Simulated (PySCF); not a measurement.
The PySCF input:
```python
from pyscf import gto, scf, dft, tdscf

mol = gto.M(
    atom='''
B     0.22785646    0.40696456    0.20460278
C    -0.66088889   -0.35623061   -0.84764847
C    -0.90746038   -1.65898545   -0.80306477
H    -1.09859335    0.21880443   -1.65918104
H    -1.51957146   -2.16578374   -1.53359994
H    -0.49347226   -2.26642740   -0.01589776
O     0.78664116   -0.27694620    1.22514403
H     1.30842206    0.27188564    1.81183972
O     0.46527194    1.75028914    0.13423991
H     0.05872361    2.21125112   -0.59696702
''',
    basis='6-31g',
    verbose=4,
)

mf = dft.RKS(mol)
mf.xc = 'pbe0'
mf.kernel()
td = mf.TDA()
td.nstates = 5
td.kernel()
td.analyze()
```

**Question.** Give the number of basis functions at the level PySCF with PBE0/6-31G, TDA.

**Answer.** 55

**Question.** What lowest excitation energy found does PBE0/6-31G, TDA give?

**Answer.** 6.89 eV

**Question.** Give the HOMO energy at the level PBE0/6-31G, TDA.

**Answer.** -7.67 eV

**Question.** Estimate the excitation energies found that PBE0/6-31G, TDA returns for this input.

**Answer.** 6.89, 7.59, 7.89, 8.22, 8.31 eV

**Question.** Roughly what does it cost on one core?

**Answer.** around 60 core-seconds (rough).
